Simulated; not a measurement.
Someone meant to run CCSD/def2-SV(P) on nitrogen atom (N), quartet.

Here is a job for the program.
Input:
```yaml
crystal:
  periodic: [false, false, false]
  atoms:
    - {symbol: N, position_ang: [0.00000000, 0.00000000, 0.00000000]}
basis:
  gaussian:
    orbitals: def2-SV_P_.json
magnetization: {spin_polarized: true, initial_magnetization: 3}
correlation: {method: ccsd}
total_charge: 0.5
```
The basis file holds def2-SV(P) in the JSON format of the Basis Set Exchange.

What the program printed (banner, timings and long lists left out):

```
Error: invalid value for `total_charge`: a molecule in open space takes a whole number
```

**Question.** Diagnose this run.

**Answer.** The charge isn't a whole number. The program stops before any SCF cycle: `Error: invalid value for 'total_charge': a molecule in open space takes a whole number`. Mend: a whole number.
```diff
 correlation: {method: ccsd}
-total_charge: 0.5
```
The mended run converges to -54.42100 Eh.
